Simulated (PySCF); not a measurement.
# Computed structure and properties of [Pm(CN)2]+

System: [Pm(CN)2]+ (singlet in the valence; each metal's 4f electrons, 4 of them, lie in its core potential, out of spins and levels); start: template (C2v). Method: PySCF 2.14.0, RKS PBE0, Pm lcecp-1-SVP with ECP50, C def2-SVP, N def2-SVP; non-relativistic Hamiltonian with scalar-relativistic core potentials where named; density fitting; no spin-orbit coupling.

Input of the relaxation:

```python
mol = gto.M(atom='''
Pm     0.00000     0.00000    -0.33751
C      2.28050    -0.00000     0.68309
N      3.34850    -0.00000     1.16099
C     -2.28050     0.00000     0.68309
N     -3.34850     0.00000     1.16099''',
    basis={'Pm': 'lcecp-1-SVP', 'C': 'def2-SVP', 'N': 'def2-SVP'},
    ecp={'Pm': 'lcecp-1-SVP'},
    charge=1, spin=0)
mf = dft.RKS(mol, xc='PBE0')
mf.grids.atom_grid = (50, 194)  # f atoms: unpruned, at least (60, 302)
mf = mf.density_fit()  # fitting sets: Pm AutoAux, C def2-universal-JKFIT, N def2-universal-JKFIT
mf.conv_tol = 1e-08; mf.max_cycle = 55
mf.kernel(dm0)  # dm0: converged density of the start geometry
# quasi-Newton relaxation in Cartesian coordinates to a largest gradient under 0.00045 Eh/bohr, steps kept in the point group
```

Run from Python with OMP_NUM_THREADS=2; the lines above give its settings. Where DIIS fails, smearing, a level shift and second-order steps follow.
It took 31 s on 2 threads of Arm Neoverse V2 (shared host), from the converged density of the start.

Course of the relaxation:

| step | energy above end (eV) | largest force component within the symmetry (eV/Å) |
| --- | --- | --- |
| 0 | 0.4545 | 1.467 |
| 1 | 0.2223 | 0.685 |
| 2 | 0.0717 | 0.585 |
| 3 | 0.0385 | 0.426 |
| 4 | 0.0071 | 0.158 |
| 5 | 0.0038 | 0.026 |
| 6 | 0.0034 | 0.024 |
| 7 | 0.0027 | 0.060 |
| 8 | 0.0018 | 0.172 |
| 9 | 0.0010 | 0.180 |
| 10 | 0.0001 | 0.010 |
| 11 | 0.0001 | 0.092 |
| 12 | 0.0000 | 0.012 |
| 13 | 0.0000 | 0.006 |

Relaxed geometry (C2v):

```xyz
5

Pm    0.0000    0.0000   -0.6179
C     1.9050    0.0000    0.6902
N     2.9054    0.0000    1.2940
C    -1.9050    0.0000    0.6902
N    -2.9054    0.0000    1.2940
```

```
    contact      Å
Pm1–C2 (CN)  2.311
Pm1–C4 (CN)  2.311
```

On the finer grid (75, 302):

| Item | Value |
| --- | --- |
| HOMO | -14.02 eV |
| LUMO | -8.42 eV |
| Dipole about the centre of mass | 8.39 D |
| Set of Mulliken populations of Pm1 outside the core potential | s 2.21, p 6.09, d 1.03, f 0.04 |
| D3(BJ) dispersion energy (not in the energies) | -0.101 eV |

| atom | Mulliken (e) | Löwdin (e) | spin (e) |
| --- | --- | --- | --- |
| Pm1 | 1.63 | 1.34 | 0.00 |
| C2 | -0.33 | -0.26 | 0.00 |
| N3 | 0.02 | 0.09 | 0.00 |
| C4 | -0.33 | -0.26 | 0.00 |
| N5 | 0.02 | 0.09 | 0.00 |

The 4f levels lie in the core potential and are missing. Their spin isn't counted.

On the grid (50, 194), as all that follows. Harmonic modes: a minimum within the noise of the softest modes; lowest 45 cm⁻¹ (negative: unstable), highest 2272 cm⁻¹, zero-point energy 0.369 eV.

Taking off one CN (charge -1, singlet; the rest: singlet) in vacuum, both parts rigid, costs 13.32 eV; the small basis without counterpoise inflates it. Most of it is the attraction of opposite charges; other ways to part are cheaper, and one spin state was tried for the rest.

Rigid scan of CN along the line from its metal:

| distance to C2 (Å) | energy (eV) |
| --- | --- |
| 2.01 | 0.869 |
| 2.11 | 0.341 |
| 2.21 | 0.075 |
| 2.31 | 0.000 |
| 2.41 | 0.060 |
| 2.51 | 0.215 |
| 2.71 | 0.696 |
| 3.01 | 1.588 |
| 3.41 | 2.741 |
| 3.91 | 3.882 |

One start shape was tried, so this needn't be the lowest isomer.

An lcecp potential fixes the number of 4f electrons, so in runs with it no electron can move into or out of that shell.
